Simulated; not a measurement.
A set of 12 reactions (substitution), with CCSD(T)/CBS values in kJ/mol:

```json
{"reaction": "`BC(C)[SiH2]S` + `[SH][GaH2]` → `C[S][GaH2]` + `BC[SiH2]S`", "ΔE": "3.9"}
{"reaction": "`C[B](F)[AlH2]` + `C=N` → `C=NC` + `F[BH][AlH2]`", "ΔE": "71.1"}
{"reaction": "`BC(=C)[NH][GeH3]` + `NCF` → `BC(=C)NCF` + `[NH2][GeH3]`", "ΔE": "1.7"}
{"reaction": "`C=CN[SiH2][AlH2]` + HI → `C=CI` + `N[SiH2][AlH2]`", "ΔE": "57.8"}
{"reaction": "`C[CH2][InH][OH]` + `C[SeH]` → `CC[Se]C` + `[OH][InH2]`", "ΔE": "11.9"}
{"reaction": "`BCN=C=C` + `OC(F)F` → `BCOC(F)F` + `C=C=N`", "ΔE": "35.0"}
{"reaction": "`C[CH2][GaH][CH3]` + `[SiH3][AsH2]` → `CC[AsH][SiH3]` + `[CH3][GaH2]`", "ΔE": "18.2"}
{"reaction": "`CSC(C)(C)C` + `C[O][Hf]([OH])([OH])[SeH]` → `C[O][Hf]([OH])([SeH])[O]C` + `CC(C)(C)S`", "ΔE": "41.7"}
{"reaction": "`BO[SiH](C)C` + `CC(N)=S` → `CNC(C)=S` + `BO[SiH2]C`", "ΔE": "75.1"}
{"reaction": "`ClC[SiH2][GaH2]` + H–F → `FCCl` + `[SiH3][GaH2]`", "ΔE": "90.4"}
{"reaction": "`CCS(C)(=O)=O` + `C[S][Ge][SH]` → `C[S][Ge][S]C` + `CS(C)(=O)=O`", "ΔE": "12.0"}
{"reaction": "`OC/C=C/Br` + H–F → `F/C=C/Br` + CH₃OH", "ΔE": "72.4"}
```

Computed with an electronic-structure code on PBE0-D4/def2-TZVP structures; ΔE is electronic, products minus reactants. CCSD(T)/CBS adds triple-zeta CCSD(T) − MP2 to the extrapolated MP2 energy (def2 sets, frozen cores). This one scheme is used for every species. Double bonds are as drawn, so ΔE can hold a change between cis and trans. DFT in def2-TZVPP. B3LYP here is the variant with VWN-RPA as its local correlation; programs differ in this. def2 core potentials past Kr. For As, Br, Ga, Ge, Hf, I, In, Se outer-core shells are correlated without core-valence functions, which leaves a few kJ/mol of doubt a bond. Scalar relativity is left out up to krypton. One conformer a species, not always the lowest. Close contacts that the SMILES don't draw, and that count in the energies: Ga···Cl 2.76 Å in `ClC[SiH2][GaH2]`.

Question: Give the mean, mean absolute and largest difference (level minus CCSD(T)/CBS, kJ/mol) for: PBE-D4, r2SCAN-D4, PBE0-D4, ωB97X-V, B3LYP, HF/def2-TZVPP, MP2/def2-TZVPP, SCS-MP2/def2-TZVPP, CCSD/def2-TZVPP, CCSD(T)/def2-TZVPP, HF/def2-QZVPP, SCS-MP2/def2-QZVPP, HF/CBS(def2), CCSD/CBS(def2). (Estimate.)

Answer: Computed: 
```json
{"level": "PBE-D4", "mean": "-1.4", "mean absolute": "5.7", "largest": "24.6"}
{"level": "r2SCAN-D4", "mean": "-1.4", "mean absolute": "6.4", "largest": "25.1"}
{"level": "PBE0-D4", "mean": "-0.4", "mean absolute": "5.0", "largest": "24.3"}
{"level": "ωB97X-V", "mean": "-3.9", "mean absolute": "6.8", "largest": "-20.9"}
{"level": "B3LYP", "mean": "-7.7", "mean absolute": "7.7", "largest": "-35.2"}
{"level": "HF/def2-TZVPP", "mean": "-12.0", "mean absolute": "12.8", "largest": "-47.6"}
{"level": "MP2/def2-TZVPP", "mean": "1.5", "mean absolute": "2.9", "largest": "6.7"}
{"level": "SCS-MP2/def2-TZVPP", "mean": "-3.0", "mean absolute": "3.7", "largest": "-9.1"}
{"level": "CCSD/def2-TZVPP", "mean": "-2.5", "mean absolute": "3.8", "largest": "-13.3"}
{"level": "CCSD(T)/def2-TZVPP", "mean": "-1.4", "mean absolute": "3.5", "largest": "-8.1"}
{"level": "HF/def2-QZVPP", "mean": "-12.3", "mean absolute": "13.1", "largest": "-48.0"}
{"level": "SCS-MP2/def2-QZVPP", "mean": "-2.3", "mean absolute": "3.0", "largest": "-8.0"}
{"level": "HF/CBS(def2)", "mean": "-12.3", "mean absolute": "13.1", "largest": "-48.1"}
{"level": "CCSD/CBS(def2)", "mean": "-1.2", "mean absolute": "1.6", "largest": "-5.7"}
```

The largest T1 diagnostic in the set is 0.017, for `[OH][InH2]` (customary mark 0.02).

CCSD(T)/CBS is a level of theory with its own doubt, and the functionals carry their triple-zeta basis error, so these figures describe this set and don't rank the functionals.

Wall-clock times of runs on species here (2 to 18 atoms): PBE-D4/def2-TZVPP single point (47 runs), 0.2 to 11 s each on 2 to 4 threads, plus one NVIDIA H100 GPU for 5 of the runs; r2SCAN-D4/def2-TZVPP single point (47 runs), 0.5 to 17 s each on 2 to 4 threads, plus one NVIDIA H100 GPU for 5 of the runs; wB97X-V/def2-TZVPP single point (47 runs), 0.4 to 29 s each on 2 to 4 threads, plus one NVIDIA H100 GPU for 5 of the runs; CCSD(T)/def2-TZVPP single point (47 runs), 0.25 s to 8.4 min each on 2 to 4 threads, plus one NVIDIA H100 GPU for 8 of the runs; CCSD(T)/def2-QZVPP single point (9 runs), 0.75 to 87 s each on 2 to 4 threads, plus one NVIDIA H100 GPU for 3 of the runs; PBE0-D4/def2-TZVP vibrational analysis (39 runs), 1.2 s to 5.1 min each on 2 to 4 threads, plus one NVIDIA H100 GPU for 3 of the runs. They ran on various AMD EPYC, Arm Neoverse and Intel Xeon processors (where recorded). Some hosts and some GPUs were shared, so the times are rough. The program was a development build.
